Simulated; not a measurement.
Problem. Predict a relaxed structure of Hf(C6H5F)2 (C12H10F2Hf), charge 0, singlet, at r2SCAN-D4/def2-SVP.

Solution. 
| atom | x (Å) | y (Å) | z (Å) |
| --- | --- | --- | --- |
| Hf1 | 0.326 | -0.044 | 0.102 |
| C2 | 1.907 | 1.224 | -1.336 |
| F3 | 3.230 | 1.012 | -1.477 |
| C4 | 1.018 | 0.484 | -2.141 |
| C5 | -0.412 | 0.715 | -1.971 |
| C6 | -0.865 | 1.676 | -1.014 |
| C7 | 0.053 | 2.296 | -0.115 |
| C8 | 1.476 | 2.052 | -0.272 |
| H9 | 1.403 | -0.165 | -2.928 |
| H10 | -1.120 | 0.218 | -2.636 |
| H11 | -1.934 | 1.876 | -0.918 |
| H12 | -0.294 | 3.011 | 0.632 |
| H13 | 2.214 | 2.559 | 0.352 |
| C14 | -1.603 | -1.489 | 0.211 |
| F15 | -2.616 | -1.586 | -0.665 |
| C16 | -0.455 | -2.301 | 0.024 |
| C17 | 0.576 | -2.252 | 1.045 |
| C18 | 0.457 | -1.368 | 2.150 |
| C19 | -0.630 | -0.449 | 2.240 |
| C20 | -1.688 | -0.521 | 1.242 |
| H21 | -0.431 | -3.030 | -0.786 |
| H22 | 1.447 | -2.905 | 0.952 |
| H23 | 1.250 | -1.337 | 2.902 |
| H24 | -0.739 | 0.211 | 3.101 |
| H25 | -2.572 | 0.113 | 1.306 |
The metal has 12 neighbours: C 2.49 Å, C 2.41 Å, C 2.33 Å, C 2.37 Å, C 2.37 Å, C 2.42 Å, C 2.41 Å, C 2.39 Å, C 2.41 Å, C 2.44 Å, C 2.38 Å, C 2.36 Å. This is one stationary point.

In the def2 sets Hf takes a core potential; there is no spin–orbit coupling. The restricted singlet is unstable towards broken spin symmetry in Hartree–Fock (as tested in another run); at r2SCAN-D4/def2-SVP this wasn't settled. The relaxation made no stability test and no search for a lower SCF solution.

Run time: a run of the r2SCAN-D4/def2-SVP relaxation behind this (25 atoms in its input) needed 4 min (wall time) on 4 threads of Arm Neoverse V2. Launch command: `dft run in.yaml --threads 4 --pin off --events-out ev --progress --plain --max-ram 6963MiB`. The host was shared, so the time is rough. The program was a development build.
